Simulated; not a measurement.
Ag(CO)(SeMe) (C2H3AgOSe), relaxed as a singlet with RKS PBE-D4/def2-SVP, starting from the GFN2-xTB geometry. Force threshold 0.02 eV/Å.

In the def2 sets Ag takes a core potential; there is no spin–orbit coupling. The relaxation made no stability test and no search for a lower SCF solution.

Start:

```
atom   x (Å)   y (Å)   z (Å)
 Ag1  -0.153  -1.621  -0.593
  C2  -1.286  -3.298  -0.441
  O3  -2.292  -3.428   0.079
 Se4  -0.594   0.513   0.414
  C5   0.893   1.783   0.160
  H6   1.810   1.353   0.552
  H7   0.628   2.675   0.724
  H8   0.993   2.023  -0.895
```

```tsv
step	energy (eV)	largest force component (eV/Å)	SCF passes
1	-73493.5906	1.225	19
2	-73493.7116	1.465	27
3	-73493.7708	1.968	27
4	-73493.8469	0.631	21
5	-73493.9136	0.835	27
6	-73493.9815	0.613	27
7	-73494.0325	0.502	27
8 (rejected)	-73494.0152	2.734	27
9	-73494.0481	0.258	21
10	-73494.0655	0.295	21
11	-73494.0718	0.155	22
12	-73494.0750	0.112	22
13	-73494.0936	0.040	27
14 (rejected)	-73494.0747	1.384	27
15	-73494.0969	0.017	21
16 (rejected)	-73494.0961	0.368	21
17	-73494.0975	0.032	20
18	-73494.0975	0.037	22
19	-73494.0977	0.005	24
```

Force components are those of the run's own axes.

End:

| atom | x (Å) | y (Å) | z (Å) |
| --- | --- | --- | --- |
| Ag1 | -1.1046 | -1.0747 | 0.1535 |
| C2 | -1.3190 | -3.0047 | -0.3407 |
| O3 | -1.4107 | -4.1098 | -0.6357 |
| Se4 | -0.8929 | 1.2502 | 0.7728 |
| C5 | 0.9291 | 1.6600 | 0.1001 |
| H6 | 1.6874 | 1.0250 | 0.5930 |
| H7 | 1.1256 | 2.7189 | 0.3533 |
| H8 | 0.9851 | 1.5351 | -0.9964 |

By distances, no bond broke or formed. The bond that changes most is Ag1–C2, from 2.03 to 2.00 Å (atoms count from 1).

The force fell under the threshold at step 15, but the optimiser went on. No frequencies were taken in this run, so the end may be a saddle point.

Run time 23 s (4 threads of Arm Neoverse V1 on a shared host).
